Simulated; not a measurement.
Cf2+, 96 electrons, occupied as [Rn] 5f10 (the NIST ground configuration).

Method: Dirac Kohn-Sham, PBEsol, spin-unpolarised, spherical densities, finite nucleus; open shells are shared between the two j in proportion to 2j + 1; Fermi nuclear charge, rms radius 5.84 fm (estimated from 0.836 A^(1/3) + 0.57 fm); computed with a radial shooting solver on a logarithmic mesh with Libxc functionals.

Energy parts (hartree):
part                       energy
total                 -33067.0580
kinetic                41964.7938
electron-nucleus      -86679.3536
Hartree                12178.5991
exchange-correlation    -531.0974

Orbitals (lengths in bohr, moments of r in powers of bohr; r(max) is where P^2 peaks):
orbital     occ.  eigenvalue (hartree)    r(max)
1s1/2          2             -4964.067  0.007216
2s1/2          2             -950.5287   0.04399
2p1/2          2             -920.0005   0.03075
2p3/2          4             -726.5844   0.04050
3s1/2          2             -245.0677    0.1246
3p1/2          2             -230.8156    0.1148
3p3/2          4             -185.5183    0.1340
3d3/2          4             -162.9225    0.1025
3d5/2          6             -154.0816    0.1075
4s1/2          2             -65.01331    0.2765
4p1/2          2             -58.40329    0.2716
4p3/2          4             -46.21804    0.3082
4d3/2          4             -35.71721    0.2949
4d5/2          6             -33.52964    0.3051
4f5/2          6             -19.69015    0.2555
4f7/2          8             -19.09056    0.2599
5s1/2          2             -15.19103    0.5648
5p1/2          2             -12.48955    0.5770
5p3/2          4              -9.38657    0.6504
5d3/2          4              -5.42003    0.6915
5d5/2          6              -4.95912    0.7148
6s1/2          2              -2.57827     1.190
6p1/2          2              -1.78353     1.292
6p3/2          4              -1.30481     1.507
5f5/2    4.28571              -0.70176    0.8642
5f7/2    5.71429              -0.64187    0.8827

The highest occupied level is 5f7/2 at -17.466 eV. Summed over all electrons, <r^2> = 54.12 bohr^2, which gives a Langevin (diamagnetic) susceptibility term of -42.9 x 10^-6 cm^3/mol. The density falls to 0.001 e/bohr^3 at r = 3.59 bohr. For comparison, the ionisation energy in NIST's Atomic Spectra Database is 22.4 eV (semi-empirical). In exact Kohn-Sham theory the highest level is minus the ionisation energy, but local and semilocal functionals leave it too shallow, through self-interaction and a potential that decays too fast; potentials with the right tail come closer.

Beside tabulated values, note that spin-unpolarised runs miss the spin-polarisation part of the exchange energy of open shells.

Time and hardware: the run behind this needed 0.15 s of wall time on one thread (processor not recorded).
